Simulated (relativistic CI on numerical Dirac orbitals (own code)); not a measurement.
Line list: Electric-dipole lines, Md⁵¹⁺

These numbers are calculated, not measured: Dirac-Coulomb-Breit CI, KLI orbitals optimised for each configuration, model QED (radiative potential, 1s self-energy scaled to tabulated hydrogen-like ionisation energies), unscaled Slater integrals (own radial code, finite nucleus).

Configurations in the expansion (outside the closed core [Ar] 3d10): 4s²4p⁶4d¹⁰4f⁴, 4s²4p⁶4d¹⁰4f³5s, 4s²4p⁵4d¹⁰4f⁵, 4s²4p⁶4d¹⁰4f²5s², 4s4p⁶4d¹⁰4f⁵, 4s²4p⁶4d¹⁰4f²5s5p, 4s²4p⁶4d¹⁰4f³5d, 4s²4p⁶4d⁹4f³5s², 4s²4p⁶4d¹⁰4f²5p², 4s²4p⁶4d¹⁰4f³6s. Levels of other configurations are missing.

```tsv
λ vac (nm)	Lower	Upper	A (s⁻¹)	log gf	S velocity/length
2.1770	4s²4p⁶4d¹⁰4f⁴ ³F2 [2]	4s²4p⁶4d¹⁰4f³5s ³D°2 [137]	2.08e+07	-5.13	2.54
2.1770	4s²4p⁶4d¹⁰4f⁴ ³F2 [2]	4s²4p⁶4d¹⁰4f³5s ³D°1 [136]	3.68e+07	-5.11	2.56
2.1789	4s²4p⁶4d¹⁰4f⁴ ⁵I4 [1]	4s²4p⁶4d¹⁰4f³5s ³G°3 [125]	1.97e+07	-5.01	2.55
2.1800	4s²4p⁶4d¹⁰4f⁴ ⁵I4 [5]	4s²4p⁶4d¹⁰4f³5s ³G°4 [150]	1.01e+07	-5.19	2.55
2.1811	4s²4p⁶4d¹⁰4f⁴ ⁵I4 [1]	4s²4p⁶4d¹⁰4f³5s ¹G°4 [122]	1.02e+07	-5.18	2.57
2.1870	4s²4p⁶4d¹⁰4f⁴ ³K6 [7]	4s²4p⁶4d¹⁰4f³5s ¹H°5 [149]	2.11e+07	-4.78	2.58
2.1951	4s²4p⁶4d¹⁰4f⁴ ³M8 [10]	4s²4p⁶4d¹⁰4f³5s ³I°7 [148]	8.62e+06	-5.03	2.61
2.1973	4s²4p⁶4d¹⁰4f⁴ ⁵I4 [1]	4s²4p⁶4d¹⁰4f³5s ⁵I°4 [116]	7.76e+06	-5.30	2.58
2.2065	4s²4p⁶4d¹⁰4f⁴ ³L8 [32]	4s²4p⁶4d¹⁰4f³5s ³I°7 [177]	1.77e+07	-4.71	2.62
2.2515	4s²4p⁶4d¹⁰4f⁴ ⁵F1 [6]	4s²4p⁶4d¹⁰4f³5s ³D°1 [136]	3.45e+07	-5.10	2.72
2.2610	4s²4p⁶4d¹⁰4f⁴ ⁵G2 [11]	4s²4p⁶4d¹⁰4f³5s ³D°2 [137]	2.35e+07	-5.05	2.73
2.2635	4s²4p⁶4d¹⁰4f⁴ ³G3 [9]	4s²4p⁶4d¹⁰4f³5s ⁵D°3 [134]	2.13e+07	-4.94	2.75
2.2730	4s²4p⁶4d¹⁰4f⁴ ³F2 [2]	4s²4p⁶4d¹⁰4f³5s ³F°3 [113]	2.18e+07	-4.93	2.75
2.2769	4s²4p⁶4d¹⁰4f⁴ ³F2 [2]	4s²4p⁶4d¹⁰4f³5s ⁵G°2 [112]	1.12e+07	-5.36	2.70
2.2776	4s²4p⁶4d¹⁰4f⁴ ⁵I4 [5]	4s²4p⁶4d¹⁰4f³5s ¹G°4 [122]	1.29e+07	-5.04	2.81
2.2808	4s²4p⁶4d¹⁰4f⁴ ³M8 [10]	4s²4p⁶4d¹⁰4f³5s ³K°8 [126]	1.52e+07	-4.69	2.78
2.2824	4s²4p⁶4d¹⁰4f⁴ ⁵G3 [12]	4s²4p⁶4d¹⁰4f³5s ⁵G°4 [128]	1.52e+07	-4.97	2.78
2.2845	4s²4p⁶4d¹⁰4f⁴ ³G5 [14]	4s²4p⁶4d¹⁰4f³5s ³I°5 [135]	1.73e+07	-4.83	2.81
2.2894	4s²4p⁶4d¹⁰4f⁴ ³F4 [15]	4s²4p⁶4d¹⁰4f³5s ³G°5 [138]	3.70e+07	-4.50	2.83
2.2921	4s²4p⁶4d¹⁰4f⁴ ¹N10 [42]	4s²4p⁶4d¹⁰4f³5s ³L°9 [163]	1.93e+07	-4.54	2.76
2.2976	4s²4p⁶4d¹⁰4f⁴ ³F2 [2]	4s²4p⁶4d¹⁰4f³5s ³D°2 [111]	1.91e+07	-5.12	2.86
2.3003	4s²4p⁶4d¹⁰4f⁴ ³F2 [2]	4s²4p⁶4d¹⁰4f³5s ³D°1 [110]	1.85e+07	-5.36	2.91
2.3096	4s²4p⁶4d¹⁰4f⁴ ⁵G4 [17]	4s²4p⁶4d¹⁰4f³5s ³H°4 [139]	2.82e+07	-4.69	2.84
2.3122	4s²4p⁶4d¹⁰4f⁴ ¹L8 [51]	4s²4p⁶4d¹⁰4f³5s ¹L°8 [165]	3.21e+07	-4.36	2.86
2.3139	4s²4p⁶4d¹⁰4f⁴ ³F4 [15]	4s²4p⁶4d¹⁰4f³5s ⁵G°3 [129]	3.38e+07	-4.72	2.90
2.3242	4s²4p⁶4d¹⁰4f⁴ ³G5 [20]	4s²4p⁶4d¹⁰4f³5s ³H°4 [139]	1.77e+07	-4.89	2.92
2.3585	4s²4p⁶4d¹⁰4f⁴ ⁵F1 [6]	4s²4p⁶4d¹⁰4f³5s ⁵G°2 [112]	1.68e+07	-5.15	3.03
2.3631	4s²4p⁶4d¹⁰4f⁴ ³P0 [4]	4s²4p⁶4d¹⁰4f³5s ³D°1 [110]	2.20e+07	-5.26	2.92
2.4056	4s²4p⁶4d¹⁰4f⁴ ³F4 [15]	4s²4p⁶4d¹⁰4f³5s ³F°3 [113]	2.09e+07	-4.90	3.18
2.4448	4s²4p⁶4d¹⁰4f⁴ ¹L8 [51]	4s²4p⁶4d¹⁰4f³5s ³L°7 [127]	2.36e+07	-4.50	3.26
```

Terms are leading LS components. Brackets give the number of a level in order of energy, since labels repeat. The list gives strong lines, with weight on those to low levels, among the lowest 200 of 2929 levels, so that lines to higher ones, which can be the strongest, are missing. Levels whose partners in the same complex of configurations lie outside the list can be far off, and so can their lines. Rates are taken at the computed energies, electric ones in the length gauge. A velocity-to-length ratio far from 1 marks an uncertain rate.

At this charge energies of transitions that change n are usually good to better than 1 %, and those within a shell (Δn = 0) to a few per cent.

LS names give the leading component of a level, which can be under half, so a name can repeat, a term be missing and a line seem to break the LS rules.

Cost: the run behind this took 1.4 s of wall time on one thread (processor not recorded).
